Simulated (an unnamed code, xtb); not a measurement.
One start relaxed at several levels (xtb for GFN2-xTB, else the unnamed code in def2-TZVP; the unnamed code runs restricted): H6S2Si2 (intended: SMILES [SiH3][SiH](S)S), all coordinates scaled by 0.85.

```xyz
10

Si     0.7957    -0.8001     0.5636
Si    -0.1240     0.8080     0.1518
S      0.1939     1.2583    -1.5873
S     -1.9145     0.5614     0.4001
H      2.0221    -0.6323     0.3912
H      0.3875    -1.7107    -0.1888
H      0.5761    -1.1103     1.7541
H      0.2797     1.7231     0.9010
H     -0.2683     0.2289    -1.9846
H     -1.9483    -0.3263    -0.4010
```
Charge 0, spin multiplicity 1.

Bonds are judged by distance (1.2 times the sum of covalent radii, 1.32 for bridging hydrogen, 1.5 where pieces are held stiffly; atoms across a flat four-ring of two O, N, S or halogen bridges, and doubly bridged s-block atoms, are not joined).

```json
[
 {"level": "GFN2-xTB", "first stationary point": "very flat minimum (lowest mode 12 cm⁻¹; its symmetry is not resolved)", "lowering from it (kcal/mol)": "0.0", "final structure": "same bonds", "point group": "Cs", "Si–Si bonds (Å)": "2.325", "S–Si bonds (Å)": "2.173", "Si–H bonds (Å)": "1.452 to 1.469", "lowest mode (cm⁻¹)": "12", "rough cost (core-s, shared machine)": "-"},
 {"level": "PBE", "first stationary point": "minimum", "lowering from it (kcal/mol)": "0.0", "final structure": "same bonds", "point group": "Cs", "Si–Si bonds (Å)": "2.347", "S–Si bonds (Å)": "2.160", "Si–H bonds (Å)": "1.494 to 1.499", "lowest mode (cm⁻¹)": "76", "rough cost (core-s, shared machine)": "300"},
 {"level": "PBE0", "first stationary point": "minimum", "lowering from it (kcal/mol)": "0.0", "final structure": "same bonds", "point group": "Cs", "Si–Si bonds (Å)": "2.338", "S–Si bonds (Å)": "2.144", "Si–H bonds (Å)": "1.484 to 1.490", "lowest mode (cm⁻¹)": "78", "rough cost (core-s, shared machine)": "600"}
]
```

GFN2-xTB: Another start of this set ends 5.49 kcal/mol lower at this level (H4Si + H2S2Si, closest contact Si···H 2.98 Å; C1).
